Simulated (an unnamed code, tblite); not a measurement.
Removing an electron: Pt(S2CMe)2 (C4H6PtS4). The state is a singlet with charge 0. Geometry: PBE0-D4/def2-SVP. The unnamed code, gas phase; energy differences of separate SCF runs; the oxidised species was run as a doublet alone.

```xyz
15

Pt    0.045   -0.028    0.024
S     1.484    0.925   -1.589
C     1.684    2.213   -0.516
C     2.503    3.415   -0.821
S     0.819    2.016    0.921
H     2.900    3.862    0.102
H     3.328    3.163   -1.502
H     1.870    4.169   -1.318
S    -1.397   -0.979    1.636
C    -1.620   -2.253    0.549
C    -2.535   -3.396    0.803
S    -0.731   -2.070   -0.875
H    -2.206   -4.290    0.255
H    -2.597   -3.614    1.879
H    -3.548   -3.134    0.452
```

In the def2 sets Pt takes a core potential; there is no spin–orbit coupling. The xTB rows come from tblite.

```tsv
level	−HOMO (eV)	vertical IE (eV)	−LUMO (eV)	HOMO–LUMO gap (eV)
GFN1-xTB	10.41	13.16	8.68	1.74
GFN2-xTB	9.93	12.29	8.53	1.41
PBE-D4/def2-TZVP	4.99	7.43	3.31	1.68
r2SCAN-D4/def2-TZVP	5.20	7.53	3.25	1.95
PBE0-D4/def2-TZVP	6.17	7.73	2.58	3.58
```

  Raw xTB energy differences between charge states are shifted by several eV; the methods need an empirical correction for them.

The unnamed code was a development build.
